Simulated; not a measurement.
Species: Dy51+. Configuration: [Ne] 3s1.75 3p3 4p0.25 (fractional occupations, a model configuration). Calculated with a radial shooting solver on a logarithmic mesh with Libxc functionals: scalar-relativistic Kohn-Sham, PBEsol, spin-polarised, spherical densities, finite nucleus; open shells are filled with parallel spins first (spin-orbit coupling, left out, can overturn this in heavy ions); Fermi nuclear charge, rms radius 5.2218 fm.

Local quantities along the radius. ELF = 1/(1 + alpha^2) is the electron localisation function; alpha = (tau - tau_W)/tau_unif compares the Pauli kinetic energy density with that of the uniform gas (summed over spins); r v_xc is r times the local exchange-correlation potential of spin up (hartree bohr). tau is taken from the large components.

r (bohr),ELF,alpha,r v_xc
0.0007593,1.000,0.02158,-0.08901
0.0009576,1.000,0.02176,-0.09828
0.001217,1.000,0.02232,-0.1114
0.001535,0.999,0.02330,-0.1280
0.001952,0.999,0.02494,-0.1494
0.002461,0.999,0.02737,-0.1747
0.003104,0.999,0.03100,-0.2048
0.003946,0.999,0.03670,-0.2410
0.004976,0.998,0.04527,-0.2808
0.006326,0.996,0.05964,-0.3259
0.007978,0.993,0.08336,-0.3718
0.01006,0.984,0.1261,-0.4171
0.01279,0.957,0.2125,-0.4597
0.01613,0.872,0.3833,-0.4929
0.0205,0.650,0.7330,-0.5173
0.02586,0.398,1.229,-0.5375
0.03261,0.322,1.450,-0.5785
0.04146,0.467,1.069,-0.6710
0.05228,0.703,0.6496,-0.7779
0.06646,0.828,0.4565,-0.8507
0.08382,0.801,0.4991,-0.8458
0.1057,0.477,1.048,-0.7652
0.1344,0.187,2.083,-0.7151
0.1695,0.462,1.080,-0.8939
0.2154,0.832,0.4496,-0.9767
0.2717,0.779,0.5322,-0.8528
0.3426,0.234,1.812,-0.6220
0.4356,0.036,5.193,-0.4706
0.5493,0.033,5.424,-0.3677
0.6983,0.009,10.65,-0.3022
0.8806,0.000,59.75,-0.1351

On this mesh the ELF has minima near r = 0.033, 0.13 bohr, which separate the shells, and maxima near 0.074 (0.84), 0.24 (0.85).

Self-consistent cycle (total energy in hartree, residual of the potential): 1: -9480.156399, 9e+01; 2: -9490.154426, 6e+01; 3: -9497.655837, 4e-01; 4: -9497.698834, 2e-01; 5: -9497.692297, 7e-03; 6: -9497.692503, 1e-05; 7: -9497.692504, 1e-05; 8: -9497.692504, 6e-06; 9: -9497.692504, 3e-06; 10: -9497.692504, 1e-06; 11: -9497.692504, 5e-07; 12: -9497.692504, 5e-09.

Time and hardware: the run behind this took 0.18 s on one thread (processor not recorded).
